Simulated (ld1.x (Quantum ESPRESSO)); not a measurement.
## Logarithmic derivatives: hydrogen (H), TM

| Item | Value |
| --- | --- |
| Element | H |
| Generator | ld1.x (Quantum ESPRESSO) 7.5 |
| Type | norm-conserving Troullier–Martins (Kleinman–Bylander form) |
| Functional | LDA (PZ) |
| Relativity | non-relativistic |
| Frozen core | none |
| Valence charge | 1 |
| Reference configuration | 1s1 |
| Partial waves | 2p channel at 0.1 Ry: rc 0.70 bohr; 1s (bound): rc 0.80 bohr |
| Local potential | the s channel |
| Core correction | none |

The phase is arctan(r·u′/u) with u = r·R(r), unwrapped; energies in Ry, scanned from -2 to 5 Ry. A pole is an energy at which the radial function vanishes at the test radius. The pseudo phase is shifted by a multiple of π to meet the all-electron one at the reference energy, and phase errors are pseudo minus all-electron; the curves can meet again beyond the range given. Levels narrower than the energy grid can be missing from the lists of poles.

```json
{"channel": "s", "radius (bohr)": "0.90", "reference energy (Ry)": "-0.47", "poles, all-electron": "none", "poles, pseudo": "none", "unbroken range about the reference energy with phases within 0.05 rad": "the whole range", "phase error 1 Ry above the reference energy (rad)": "+0.000"}
{"channel": "p", "radius (bohr)": "0.90", "reference energy (Ry)": "0.10", "poles, all-electron": "none", "poles, pseudo": "none", "unbroken range about the reference energy with phases within 0.05 rad": "the whole range", "phase error 1 Ry above the reference energy (rad)": "-0.000"}
```

Phases in the p channel:

```csv
E (Ry),all-electron,pseudo
-2.00,1.103,1.103
-1.76,1.095,1.095
-1.52,1.087,1.087
-1.28,1.078,1.077
-1.04,1.068,1.068
-0.80,1.058,1.058
-0.56,1.048,1.048
-0.32,1.037,1.037
-0.08,1.025,1.025
0.16,1.013,1.013
0.40,1.000,1.000
0.64,0.987,0.987
0.88,0.972,0.972
1.12,0.957,0.957
1.36,0.941,0.941
1.60,0.924,0.924
1.84,0.906,0.906
2.08,0.886,0.886
2.32,0.866,0.865
2.56,0.844,0.843
2.80,0.820,0.820
3.04,0.794,0.794
3.28,0.767,0.767
3.52,0.738,0.737
3.76,0.707,0.706
4.00,0.673,0.672
4.24,0.636,0.635
4.48,0.597,0.596
4.72,0.555,0.553
4.96,0.509,0.507
```

The run behind this needed 0.27 s of wall time on one thread (processor not recorded).
